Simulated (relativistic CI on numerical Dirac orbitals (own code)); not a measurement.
## Inner-shell lines of Kr²⁰⁺

Computed by Dirac-Coulomb-Breit CI, KLI orbitals optimised for each configuration, model QED, valence Slater integrals scaled by 0.9 (own radial code, finite nucleus).

Configuration list (outside the closed core 1s2 2s2): 2p6.3s2.3p4, 2p5.3s2.3p4.3d, 2p5.3s2.3p4.4s, 2p5.3s2.3p4.4d, 2p5.3s.3p5.3d, 2p5.3s.3p5.4d, 2p5.3s.3p5.4s. Levels of other configurations are missing.

The table holds the strongest lines. The upper levels have an inner-shell vacancy. Auger decay, open to those above the ionisation limit, is not computed, and radiative decays to configurations outside the model are missing too. Absolute energies can be off by a few tenths of a per cent, so close lines can change order. LS names give the leading component, which can be well under half, for lower levels too. Brackets number the levels in order of energy.

| E (eV) | Upper | Lower | A (s⁻¹) | gA (s⁻¹) |
| --- | --- | --- | --- | --- |
| 1710.53 | 2p5.3s2.3p4.3d 1F°_3 [82] | 2p6.3s2.3p4 1D_2 [4] | 1.78e+13 | 1.25e+14 |
| 1711.58 | 2p5.3s2.3p4.3d 3D°_3 [56] | 2p6.3s2.3p4 3P_2 [1] | 1.28e+13 | 8.99e+13 |
| 1712.37 | 2p5.3s2.3p4.3d 1P°_1 [102] | 2p6.3s2.3p4 1S_0 [5] | 3.18e+13 | 9.53e+13 |
| 1712.77 | 2p5.3s2.3p4.3d 3D°_2 [79] | 2p6.3s2.3p4 3P_1 [3] | 3.59e+13 | 1.80e+14 |
| 1715.03 | 2p5.3s2.3p4.3d 1F°_3 [88] | 2p6.3s2.3p4 1D_2 [4] | 3.45e+13 | 2.41e+14 |
| 1715.49 | 2p5.3s2.3p4.3d 1D°_2 [90] | 2p6.3s2.3p4 1D_2 [4] | 1.76e+13 | 8.78e+13 |
| 1716.47 | 2p5.3s2.3p4.3d 3F°_3 [66] | 2p6.3s2.3p4 3P_2 [1] | 1.61e+13 | 1.13e+14 |
| 1719.64 | 2p5.3s2.3p4.3d 1D°_2 [95] | 2p6.3s2.3p4 1D_2 [4] | 1.91e+13 | 9.56e+13 |
| 1720.48 | 2p5.3s2.3p4.3d 3G°_3 [76] | 2p6.3s2.3p4 3P_2 [1] | 1.48e+13 | 1.03e+14 |
| 1755.84 | 2p5.3s2.3p4.3d 3P°_2 [116] | 2p6.3s2.3p4 3P_2 [1] | 1.77e+13 | 8.86e+13 |
| 1760.16 | 2p5.3s2.3p4.3d 3F°_2 [149] | 2p6.3s2.3p4 3P_1 [3] | 1.81e+13 | 9.05e+13 |
| 1762.13 | 2p5.3s2.3p4.3d 3D°_3 [129] | 2p6.3s2.3p4 3P_2 [1] | 1.53e+13 | 1.07e+14 |
| 1762.81 | 2p5.3s2.3p4.3d 3D°_1 [147] | 2p6.3s2.3p4 3P_0 [2] | 4.15e+13 | 1.25e+14 |
| 1763.45 | 2p5.3s2.3p4.3d 1F°_3 [171] | 2p6.3s2.3p4 1D_2 [4] | 5.19e+13 | 3.63e+14 |
| 1764.85 | 2p5.3s2.3p4.3d 3F°_2 [175] | 2p6.3s2.3p4 1D_2 [4] | 2.96e+13 | 1.48e+14 |
| 1764.86 | 2p5.3s2.3p4.3d 3S°_1 [137] | 2p6.3s2.3p4 3P_2 [1] | 3.17e+13 | 9.50e+13 |
| 1767.56 | 2p5.3s2.3p4.3d 3F°_3 [144] | 2p6.3s2.3p4 3P_2 [1] | 2.19e+13 | 1.53e+14 |
| 2089.97 | 2p5.3s2.3p4.4d 3D°_3 [351] | 2p6.3s2.3p4 3P_2 [1] | 1.54e+13 | 1.08e+14 |
| 2090.79 | 2p5.3s2.3p4.4d 3P°_2 [352] | 2p6.3s2.3p4 3P_2 [1] | 1.96e+13 | 9.82e+13 |
| 2098.21 | 2p5.3s2.3p4.4d 1F°_3 [436] | 2p6.3s2.3p4 1D_2 [4] | 1.34e+13 | 9.37e+13 |

Run time: the calculation behind this needed 0.73 s of wall time on one thread (processor not recorded).
